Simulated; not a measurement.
`BC#CBO`. The species carries charge 0 and has multiplicity 1.

Cartesian coordinates in Å:
```
B -1.1365 0.7468 -2.1441
C -0.5129 0.3227 -0.8588
C 0.0099 -0.0289 0.1880
B 0.5800 -0.4392 1.5308
O 1.8279 -0.9543 1.5931
H -0.9982 1.8684 -2.5288
H -1.7720 -0.0368 -2.7821
H -0.0915 -0.2974 2.5146
H 2.0933 -1.1812 2.4873
```

Problem. List the harmonic frequencies (cm⁻¹, unscaled) at PBE0-D4/def2-TZVP. (An estimate is asked.)

Solution. The calculation gave: 113, 136, 238, 280, 354, 524, 624, 727, 860, 907, 982, 1000, 1068, 1184, 1228, 1413, 2205, 2598, 2602, 2683, 3893.

Problem. Is this a minimum?

Solution. Yes, all 21 modes are real.

Problem. Give the ideal-gas thermochemistry at 298.15 K and 1 bar (rigid rotor, harmonic oscillator; point group Cs, symmetry number 1).

Solution. Zero-point energy 153.2 kJ/mol; H(298) − E = 172.1 kJ/mol; entropy 318.6 J/(mol·K), of which translation 161.0, rotation 105.1, vibration 52.4; G(298) − E = 77.1 kJ/mol.

Wall-clock times of runs on this molecule (9 atoms): PBE0-D4/def2-TZVP relaxation, 31 s; PBE0-D4/def2-TZVP vibrational analysis, 2.3 min. They ran on 2 threads of Arm Neoverse V1. The hosts were shared with other jobs. The program was a development build.
